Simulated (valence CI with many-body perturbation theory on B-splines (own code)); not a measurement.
Level structure of Og⁸⁷⁺

Computed by configuration interaction combined with many-body perturbation theory (CI+MBPT): three valence electrons over a frozen Dirac-Fock core [Ar] 3d10, radial functions for each j: 9 s, 9 p, 8 d, 6 f, 3 g, 1 h, with the one-electron correlation potential Σ1, the two-electron term Σ2, the three-electron term Σ3, Breit, model QED; selected CI, second order for the rest, scaled by the run's own slope (own B-spline code, finite nucleus).

The last digits are not significant, and no measured levels were compared; by estimate large intervals hold to a few tenths of a per cent, small ones and those within an open d or f shell to about a per cent. The start configuration was taken from a lighter ion of the sequence.

Levels 1 to 32 of 32, with energies above the lowest level, (4s^2 4p1/2) J=1/2. "Leading %" is the weight of the configuration and term that name the level; weights of strongly mixed levels are sums over their largest components and can fall short, so below about 35 % the name and the second component can differ from the true leading terms, or belong to a minority configuration. In the jj column 3d3/2^4 stands for four electrons in 3d with j = 3/2. Lifetimes count E1, E2, E3, M1 and M2 decay at the calculated energies, and are blank where another channel may lead or the interval is too uncertain; long ones can be off by a factor of two.

| No. | Configuration | Term | J | E (eV) | Leading % | Second component | Lifetime | g | Leading jj |
| --- | --- | --- | --- | --- | --- | --- | --- | --- | --- |
| 1 | 4s2.4p | 2P° | 1/2 | 0.0 | 100 |  |  | 0.640 | 4s^2 4p1/2 (100 %) |
| 2 | 4s.4p2 | 4P | 1/2 | 222.4 | 46 | 33 % 4s.4p2 2S | 8.29 ps | 2.005 | 4s 4p1/2^2 (100 %) |
| 3 | 4s2.4p | 2P° | 3/2 | 1330.5 | 100 |  | 31.9 ps | 1.317 | 4s^2 4p3/2 (100 %) |
| 4 | 4s.4p2 | 4P | 3/2 | 1523.9 | 86 | 11 % 4s.4p2 2D | 984 fs | 1.600 | 4s 4p1/2 4p3/2 (100 %) |
| 5 | 4s.4p2 | 2D | 5/2 | 1541.4 | 65 | 34 % 4s.4p2 4P | 17.7 ps | 1.317 | 4s 4p1/2 4p3/2 (100 %) |
| 6 | 4s.4p2 | 2D | 3/2 | 1561.8 | 54 | 39 % 4s.4p2 2P | 24.2 fs | 1.023 | 4s 4p1/2 4p3/2 (96 %) |
| 7 | 4s.4p2 | 2P | 1/2 | 1564.9 | 67 | 32 % 4s.4p2 4P | 15.0 fs | 1.309 | 4s 4p1/2 4p3/2 (100 %) |
| 8 | 4s2.4d | 2D | 3/2 | 1663.7 | 96 |  | 12.4 fs | 0.791 | 4s^2 4d3/2 (96 %) |
| 9 | 4p3 | 2P° | 3/2 | 1784.1 | 47 | 26 % 4p3 2D° | 35.2 fs | 1.304 | 4p1/2^2 4p3/2 (95 %) |
| 10 | 4s.4p.4d | 4F° | 3/2 | 1840.3 | 74 | 19 % 4s.4p.4d 2D° | 373 fs | 0.513 | 4s 4p1/2 4d3/2 (98 %) |
| 11 | 4s.4p.4d | 2F° | 5/2 | 1858.1 | 38 | 37 % 4s.4p.4d 4F° | 6.07 ps | 1.000 | 4s 4p1/2 4d3/2 (100 %) |
| 12 | 4s.4p.4d | 4D° | 1/2 | 1882.9 | 52 | 42 % 4s.4p.4d 2P° | 13.1 fs | 0.425 | 4s 4p1/2 4d3/2 (100 %) |
| 13 | 4s2.4d | 2D | 5/2 | 1884.1 | 99 |  | 312 fs | 1.185 | 4s^2 4d5/2 (99 %) |
| 14 | 4s.4p.4d | 2P° | 3/2 | 1888.1 | 33 | 26 % 4s.4p.4d 4D° | 10.7 fs | 1.217 | 4s 4p1/2 4d3/2 (97 %) |
| 15 | 4s.4p.4d | 4P° | 5/2 | 2079.1 | 38 | 32 % 4s.4p.4d 4D° | 322 fs | 1.344 | 4s 4p1/2 4d5/2 (100 %) |
| 16 | 4s.4p.4d | 2F° | 7/2 | 2093.9 | 42 | 35 % 4s.4p.4d 4F° | 358 fs | 1.222 | 4s 4p1/2 4d5/2 (99 %) |
| 17 | 4p2.4d | 2D | 3/2 | 2095.0 | 44 | 32 % 4p2.4d 4F | 2.07 ps | 0.780 | 4p1/2^2 4d3/2 (99 %) |
| 18 | 4s.4p.4d | 2F° | 5/2 | 2104.5 | 49 | 25 % 4s.4p.4d 2D° | 326 fs | 1.034 | 4s 4p1/2 4d5/2 (99 %) |
| 19 | 4s.4p.4d | 2P° | 3/2 | 2107.0 | 40 | 30 % 4s.4p.4d 2D° | 216 fs | 1.122 | 4s 4p1/2 4d5/2 (99 %) |
| 20 | 4s2.4f | 2F° | 5/2 | 2212.4 | 99 |  | 491 fs | 0.843 | 4s^2 4f5/2 (99 %) |
| 21 | 4s2.4f | 2F° | 7/2 | 2285.8 | 99 |  | 1.07 ps | 1.129 | 4s^2 4f7/2 (99 %) |
| 22 | 4p2.4d | 2D | 5/2 | 2331.7 | 37 | 18 % 4p2.4d 4D | 329 fs | 1.182 | 4p1/2^2 4d5/2 (98 %) |
| 23 | 4s.4p.4f | 4G | 5/2 | 2403.8 | 67 | 11 % 4s.4p.4f 2F | 448 fs | 0.690 | 4s 4p1/2 4f5/2 (100 %) |
| 24 | 4s.4p.4f | 2G | 7/2 | 2419.5 | 37 | 36 % 4s.4p.4f 4G | 485 fs | 0.982 | 4s 4p1/2 4f5/2 (99 %) |
| 25 | 4s.4p.4f | 2D | 5/2 | 2429.0 | 31 | 25 % 4s.4p.4f 2F | 469 fs | 1.057 | 4s 4p1/2 4f5/2 (99 %) |
| 26 | 4s.4p.4f | 4F | 3/2 | 2429.6 | 46 | 42 % 4s.4p.4f 2D | 395 fs | 0.650 | 4s 4p1/2 4f5/2 (100 %) |
| 27 | 4s.4p.4f | 4D | 7/2 | 2481.5 | 39 | 28 % 4s.4p.4f 4F | 1.17 ps | 1.219 | 4s 4p1/2 4f7/2 (100 %) |
| 28 | 4s.4p.4f | 2G | 9/2 | 2497.2 | 42 | 32 % 4s.4p.4f 4G | 1.26 ps | 1.171 | 4s 4p1/2 4f7/2 (100 %) |
| 29 | 4s.4p.4f | 2G | 7/2 | 2501.9 | 43 | 28 % 4s.4p.4f 2F | 1.09 ps | 1.045 | 4s 4p1/2 4f7/2 (100 %) |
| 30 | 4s.4p.4f | 2D | 5/2 | 2504.9 | 42 | 29 % 4s.4p.4f 2F | 876 fs | 1.068 | 4s 4p1/2 4f7/2 (98 %) |
| 31 | 4p2.4f | 2F° | 5/2 | 2655.6 | 42 | 29 % 4p2.4f 4G° | 401 fs | 0.841 | 4p1/2^2 4f5/2 (100 %) |
| 32 | 4p2.4f | 2F° | 7/2 | 2733.7 | 38 | 17 % 4p2.4f 4F° | 928 fs | 1.129 | 4p1/2^2 4f7/2 (100 %) |

The ionisation energy to 4s2 1S_0 of the next ion comes out as 9137.3 eV. All 32 levels together are meant to be complete up to 2761.8 eV.

Time and hardware: the run behind this took 23 s (wall time) on one thread of Intel Xeon 6975P-C (Granite Rapids). The host was shared with other jobs, which can slow a run.
